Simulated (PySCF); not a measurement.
## Vertical ionisation from total energies

System: I4Ti, singlet, at a GFN2-xTB geometry (such geometries of metal compounds can be far from the true shape) (all electrons, no relativity). Level: PySCF with PBE0/STO-3G. Sums are taken with unrounded values, so a last digit can differ.

Total energies at one geometry, open shells unrestricted:

| state | E (Eh) |
|---|---|
| charge +0, multiplicity 1 | -28251.11709 |
| charge +1, multiplicity 2 | -28250.84194 |
| charge +0, multiplicity 3 | -28250.96767 |

The neutral's highest filled level lies at -5.66 eV.

Question: Work out the vertical ionisation energy, the singlet-triplet gap and compare with the orbital energy.

Answer: IP = E(+1) - E(0) = 0.27515 Eh × 27.2114 eV/Eh = 7.49 eV. The triplet lies 0.14942 Eh = 4.07 eV above the singlet. The orbital estimate -ε(HOMO) = 5.66 eV lies 1.83 eV below this method's own energy difference; for the exact functional the two agree, and approximate functionals with little or no exact exchange put the level too high. All are values of this method in this basis, for the states on which the SCF converged; none is measured.
